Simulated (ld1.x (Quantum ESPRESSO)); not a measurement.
Cutoff test, Ti (Z = 22), RRKJ

Ti (Z = 22), norm-conserving RRKJ (Kleinman–Bylander form), made with ld1.x (Quantum ESPRESSO) 7.5 (LDA (PZ), scalar-relativistic). Core [Ne], reference 3s2 3p6 3d2 4s2 4p0. Waves: 3p (bound): rc 1.10 bohr; 3d (bound): rc 2.00 bohr; 3s (bound): rc 1.30 bohr. Local part: the s channel. Core correction: a·sin(br)/r model core inside 0.85 bohr. rho0 = 0.01.

Occupied shells without a wave of their own: 4s. They enter only through the test configuration that unscreens the potential, and ld1.x also counts them in the model core charge.

The pseudo-atom Hamiltonian at the reference potential is diagonalised in spherical Bessel functions j_l(qr) that vanish at 20 bohr, with q² up to the cutoff. All-electron valence levels (Ry): 3p -2.8506, 4p -0.1131, 3d -0.3280, 3s -4.5762, 4s -0.3381.

**Question.** How do the lowest levels (Ry) of each channel move with the cutoff, and are there ghosts?

**Answer.**

| cutoff (Ry) | p #1 | p #2 | p #3 | d #1 | d #2 | s #1 | s #2 | f #1 | Σ f·Δε (mRy) |
| --- | --- | --- | --- | --- | --- | --- | --- | --- | --- |
| 8 | -1.7058 | -0.0547 | 0.0610 | 0.0325 | 0.0987 | -4.3445 | -0.3224 | 0.1061 | 8111.6 |
| 21 | -2.7136 | -0.1048 | 0.0469 | -0.1028 | 0.0591 | -4.4387 | -0.3405 | 0.1061 | 1569.5 |
| 40 | -2.8061 | -0.1121 | 0.0453 | -0.3261 | 0.0518 | -4.5633 | -0.3497 | 0.1061 | 300.3 |
| 70 | -2.8317 | -0.1133 | 0.0451 | -0.3280 | 0.0518 | -4.5708 | -0.3509 | 0.1061 | 125.6 |
| 110 | -2.8500 | -0.1146 | 0.0448 | -0.3280 | 0.0518 | -4.5759 | -0.3512 | 0.1061 | 4.9 |
| 200 | -2.8507 | -0.1147 | 0.0448 | -0.3280 | 0.0518 | -4.5762 | -0.3512 | 0.1061 | 0.2 |
| 400 | -2.8507 | -0.1147 | 0.0448 | -0.3280 | 0.0518 | -4.5762 | -0.3512 | 0.1061 | 0.0 |

Result: no extra level below or beside the all-electron valence levels (p, d, s, f tested); 10 mRy is reached at 110 Ry and 1 mRy at 160 Ry.

ld1.x takes every shell without a wave as core, so the model core holds the 4s electrons as well and exchange and correlation see them twice. This cancels in the reference configuration, but the file is broken for other ones, and its errors say nothing about a proper core correction. Its largest configuration-test error is -1956 meV.

The run behind this needed 3.2 s on one thread (processor not recorded).
